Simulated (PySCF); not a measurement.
From one molecule to another.

First species: C4H12OSi2.
SMILES: `[SiH3]CC(CC[SiH3])=O`

Second species: allylamine, C3H7N.
Bonds: C1–C2 (double), C2–C3, C3–N4. Hydrogens: H5, H6 on C1; H7 on C2; H8, H9 on C3; H10, H11 on N4.

Levels: PBE0/def2-SVPD for dipole moment, HOMO energy, LUMO energy, HOMO–LUMO gap, static isotropic polarisability and electronic spatial extent ⟨r²⟩ about the centre of nuclear charge; TDDFT PBE0/def2-SVPD for lowest singlet excitation; TDA PBE0/def2-SVPD for lowest triplet excitation (Tamm–Dancoff); GFN2-xTB for rotational constant A and rotational constant C. Geometries: GFN2-xTB. All species are isolated and taken at one optimised geometry, non-relativistic unless stated; the electronic structure was computed with PySCF and density fitting.

Dipoles, sizes and rotational constants follow the conformer. The torsions of the flexible species, by atom-mapped SMILES:
- `[O:1]=[C:2]([CH2:3][SiH3:4])[CH2:5][CH2:6][SiH3:7]`: O1–C2–C3–Si4 87°, O1–C2–C5–C6 -29°, C2–C5–C6–Si7 45°
- `[CH2:1]=[CH:2][CH2:3][NH2:4]`: C1–C2–C3–N4 -133°, H–N4–C3–C2 -179°, H–N4–C3–C2 62°

Q: Which has the higher dipole moment?

A: The first: 4.14 D against 1.23 D, a difference of 2.91 D.

Q: Which of the two has the higher T1 energy, and by how much?

A: The second: 4.46 eV against 4.00 eV, a difference of 0.46 eV.

Q: Which has the higher rotational constant C?

A: The second: 4.098 GHz against 0.823 GHz, a difference of 3.275 GHz.

Q: Which of the two has the higher HOMO–LUMO gap, and by how much?

A: The second: 7.19 eV against 6.41 eV, a difference of 0.78 eV.

Q: Which of the two has the higher HOMO energy, and by how much?

A: The second: -6.97 eV against -7.41 eV, a difference of 0.44 eV.

Q: Which has the higher S1 energy?

A: The second: 5.92 eV against 4.50 eV, a difference of 1.42 eV.

Q: Which of the two has the higher ⟨r²⟩, and by how much?

A: The first: 1527 bohr² against 346 bohr², a difference of 1181 bohr².

Q: Which of the two has the higher LUMO energy, and by how much?

A: The second: 0.22 eV against -1.00 eV, a difference of 1.22 eV.

On the first: The 8 singlets span 4.50 to 7.43 eV, and their oscillator strengths add up to 0.28. The dipole matches unit charges of opposite sign 0.86 Å apart (1 e·Å = 4.8032 D).

On the second: The 8 singlets span 5.92 to 8.04 eV, and their oscillator strengths add up to 0.52. S1 lies 1.27 eV below the HOMO–LUMO gap; its leading configuration is HOMO→LUMO, weight 0.95.

Time and hardware: of two timed runs behind this (TDDFT PBE0/def2-SVPD; inputs of 11 to 19 atoms), the shorter took 13 s of wall time and the longer 95 s, on one thread of Arm Neoverse N1 (where recorded). Some hosts were shared, so the times are rough.
